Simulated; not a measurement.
Reactions of B$_{2}$FH$_{3}$O$_{2}$, SMILES `OBOBF`.

Gas-phase electronic energies from the program, PBE0-D4/def2-TZVP geometries. CBS: MP2 limit from def2 TZ/QZ plus the TZ coupled-cluster correction, frozen cores. This one scheme is used for every species. DFT in def2-TZVPP. def2 core potentials past Kr. For Br, Sb outer-core shells are correlated without core-valence functions, which leaves a few kJ/mol of doubt a bond. Scalar relativity is left out up to krypton. One conformer a species, not always the lowest.

```tsv
reaction	PBE0-D4 (kJ/mol)	HF/CBS(def2) (kJ/mol)
`OBOBF` + `N=C[SiH3]` → `N=C([SiH3])BO` + `OBF`	96	124
`OBOBF` + CH₃NH₂ → `NCBO` + `OBF`	89	124
`OBOBF` + `OC(F)(F)F` → `FBOC(F)(F)F` + `OBO`	-4	0
`OBOBF` + HBr → `FBBr` + `OBO`	36	55
`OBOBF` + `C=CS` → `C=CSBO` + `OBF`	35	68
`OBOBF` + `C#N` → `N#CBF` + `OBO`	80	94
`OBOBF` + `C=N` → `C=NBF` + `OBO`	25	53
`OBOBF` + `[SbH3]` → `O[BH][SbH2]` + `OBF`	105	137
```

Problem. Give the CCSD(T)/CBS values in the same order. (An estimate is asked.)

Solution. The program gave: 99, 94, -5, 39, 41, 85, 38, 106 kJ/mol.

Largest T1 diagnostic: 0.015, for `N#CBF`.

Wall-clock times of runs on species here (2 to 11 atoms): PBE0-D4/def2-TZVPP single point (19 runs), 0.3 to 4.9 s each; PBE0-D4/def2-TZVP vibrational analysis (16 runs), 3.5 s to 3 min each. They ran on 2 to 4 threads of various AMD EPYC, Arm Neoverse and Intel Xeon processors (where recorded). Some hosts were shared, and the program was a development build.
